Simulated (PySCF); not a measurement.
**Electric field gradients of `CC#[N]->[Hf]([F])([F])([F])([F])<-[N]#CC`, C₄H₆F₄HfN₂**

Geometry:
| atom | x (Å) | y (Å) | z (Å) |
| --- | --- | --- | --- |
| Hf1 | -1.194 | 0.007 | -1.198 |
| N2 | -1.468 | -0.019 | 1.240 |
| C3 | -1.819 | -0.033 | 2.337 |
| C4 | -2.278 | -0.053 | 3.709 |
| H5 | -3.377 | -0.050 | 3.726 |
| H6 | -1.908 | 0.834 | 4.242 |
| H7 | -1.913 | -0.959 | 4.214 |
| F8 | -1.089 | 0.024 | -3.120 |
| N9 | 1.245 | 0.009 | -1.465 |
| C10 | 2.347 | 0.023 | -1.800 |
| C11 | 3.726 | 0.045 | -2.238 |
| H12 | 3.760 | 0.081 | -3.337 |
| H13 | 4.245 | -0.860 | -1.892 |
| H14 | 4.233 | 0.933 | -1.835 |
| F15 | -3.116 | 0.012 | -1.091 |
| F16 | -0.706 | 1.823 | -0.699 |
| F17 | -0.716 | -1.820 | -0.731 |

Method: field gradients with picture change at PBE0/pcSseg-1 (x2c-TZVPall-2c with s functions decontracted on Hf), spin–orbit X2C-1e with SNSO screening, no solvent, finite nuclei, structure from PBE0-D3(BJ)/def2-SVP; PySCF integrals, density fitting.

Quadrupole moments (barn): 177Hf 3.37, 14N 0.02044. Density functionals give field gradients at transition metals only roughly, most of all for d10 centres.

(1) Give Vzz, the asymmetry η and eQq/h.

(2) What do the heavy atoms' gradients become without picture change?

## Answers

(1) 
```tsv
nucleus	atoms	Vzz (au)	η	eQq/h (MHz)
177Hf	Hf1	-2.365	0.30	-1873.1
14N	N2/N9	-0.685	0.02	-3.29
```

(2) 
```tsv
atoms	with picture change	without
Hf1	-2.365	-2.545
```

Vzz in au. Without picture change the untransformed operator acts on decoupled orbitals, whose amplitude near the nucleus is too large.

Cost: the PySCF run behind this (17 atoms in its input) needed 23 min (wall time) on one thread of Arm Neoverse V2, with a peak memory of 2.5 GiB. The host was shared, so the time is rough.
